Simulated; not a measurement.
Reactions of C2H9SbSi, SMILES `CC[SiH2][SbH2]`.

Isolated molecules relaxed with PBE0-D4/def2-TZVP; ΔE leaves out vibrations. CBS: MP2 limit from def2 TZ/QZ plus the TZ coupled-cluster correction, frozen cores. This one scheme is used for every species. def2 core potentials past Kr. For Sb, Te outer-core shells are correlated without core-valence functions, which leaves a few kJ/mol of doubt a bond. One conformer a species, not always the lowest.

Q: Order these by ΔE at CCSD(T)/CBS, lowest first. (Estimate.)
A. `CC[SiH2][SbH2]` + `OC(=S)S` → `CCOC(=S)S` + `[SiH3][SbH2]`
B. `CC[SiH2][SbH2]` + `P[SiH2]Cl` → `CC[SiH2]P` + `Cl[SiH2][SbH2]`
C. `CC[SiH2][SbH2]` + `C=N` → `C=N[SiH2][SbH2]` + ethane
D. `CC[SiH2][SbH2]` → stibine + `CC[SiH]`
E. `CC[SiH2][SbH2]` + `C=NCO` → `C=NC[O][SbH2]` + `CC[SiH3]`
F. `CC[SiH2][SbH2]` → `C[CH2][SbH2]` + `[SiH2]`
G. `CC[SiH2][SbH2]` + HCl → `ClC[SiH2][SbH2]` + CH₄
H. `CC[SiH2][SbH2]` + H₂Te → `CC[SiH2][TeH]` + stibine

A: C (-10.7 kcal/mol), H (-7.0 kcal/mol), B (+0.7 kcal/mol), G (+4.1 kcal/mol), E (+8.4 kcal/mol), A (+19.1 kcal/mol), D (+65.7 kcal/mol), F (+69.2 kcal/mol).

Largest T1 diagnostic: 0.017, for `OC(=S)S`.

Wall-clock times of runs on species here: PBE0-D4/def2-TZVP vibrational analysis (16 runs), 0.9 s to 3 min each. They ran on 2 to 4 threads of Arm Neoverse V1 (where recorded). Some shared hosts; development build.
